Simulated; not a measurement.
Starting geometry of a relaxation: CH4B2, drawn as [H]/B=C\B.

```xyz
7

C      0.1545     0.6706    -0.1072
B     -1.1820    -0.1215    -0.2254
B      1.4318    -0.0090     0.2001
H      0.2394     1.7425    -0.2379
H     -1.7855    -0.2885     0.7947
H     -1.1030    -1.1235    -0.8778
H      2.2448    -0.8707     0.4537
```
Charge 0, spin multiplicity 1.

**Question.** Does this structure survive relaxation with PBE-D3(BJ)/def2-TZVP, restricted, and what comes out?

**Answer.** After 17 energy evaluations the energy has fallen by 235.2 kJ/mol and it rearranges. Against the intended bonding: Newly counted as bonds: B2–B3 (2.65 → 1.71 Å), B3–H6 (2.97 → 1.34 Å). The end point (C2v): minimum.

Final geometry:
```xyz
7

C      0.1750     0.9345     0.1310
B     -0.8791    -0.0371    -0.0143
B      0.8068    -0.3492    -0.0398
H      0.3718     1.9860     0.2784
H     -2.0363    -0.3167    -0.0651
H     -0.2234    -1.1934    -0.1672
H      1.7853    -1.0242    -0.1228
```

Bonds are judged by distance (1.2 times the sum of covalent radii, 1.32 for bridging hydrogen, 1.5 where pieces are held stiffly; atoms across a flat four-ring of two O, N, S or halogen bridges, and doubly bridged s-block atoms, are not joined).

The first relaxation and Hessian took very roughly 40 core-seconds.
